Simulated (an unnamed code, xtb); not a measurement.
One start relaxed at several levels (xtb for GFN2-xTB, else the unnamed code in def2-TZVP; the unnamed code runs restricted): C2H8Cl2Si2 (intended: SMILES C[SiH2][Si@H](Cl)CCl), positions of C1 and Si3 exchanged.

```xyz
14

C     -0.7071     0.5911    -0.6155
Si     0.7199    -0.5939     0.6284
Si    -0.2375    -1.7985     1.6839
Cl    -1.8111    -0.7145    -1.8229
C      0.2354     1.7870    -1.6969
Cl     1.0800     2.9776    -0.6811
H     -0.9329    -1.2398     2.3434
H     -0.8167    -2.4827     1.0303
H      0.4684    -2.3880     2.3041
H      1.4878     0.3154     1.4914
H      1.6366    -1.3321    -0.2523
H     -1.6224     1.3354     0.2621
H     -0.4746     2.3140    -2.3667
H      0.9744     1.2292    -2.3080
```
Charge 0, spin multiplicity 1.

Bonds are judged by distance (1.2 times the sum of covalent radii, 1.32 for bridging hydrogen, 1.5 where pieces are held stiffly; atoms across a flat four-ring of two O, N, S or halogen bridges, and doubly bridged s-block atoms, are not joined).

| level | first stationary point | lowering from it (kcal/mol) | final structure | point group | C–C bonds (Å) | C–Cl bonds (Å) | C–Si bonds (Å) | lowest mode (cm⁻¹) | rough cost (core-s, shared machine) |
|---|---|---|---|---|---|---|---|---|---|
| GFN2-xTB | minimum | 0.0 | [SiH3][SiH2][C@H](Cl)CCl | C1 | 1.509 | 1.775 to 1.796 | 1.931 | 21 | - |
| PBE | minimum | 0.0 | [SiH3][SiH2][C@H](Cl)CCl | C1 | 1.522 | 1.803 to 1.823 | 1.920 | 33 | 900 |
| PBE0 | minimum | 0.0 | [SiH3][SiH2][C@H](Cl)CCl | C1 | (withheld) | (withheld) | (withheld) | 34 | 2000 |

Estimate the withheld PBE0 entries.


- PBE0, C–C bonds (Å): 1.514
- PBE0, C–Cl bonds (Å): 1.782 to 1.800
- PBE0, C–Si bonds (Å): 1.909

GFN2-xTB: Another start of this set ends 24.0 kcal/mol lower at this level (the intended structure, SMILES C[SiH2][Si@H](Cl)CCl; C1).
PBE: Another start of this set ends 46.2 kcal/mol lower at this level (the intended structure, SMILES C[SiH2][Si@H](Cl)CCl; C1).
PBE0: Another start of this set ends 47.4 kcal/mol lower at this level (the intended structure, SMILES C[SiH2][Si@H](Cl)CCl; C1).
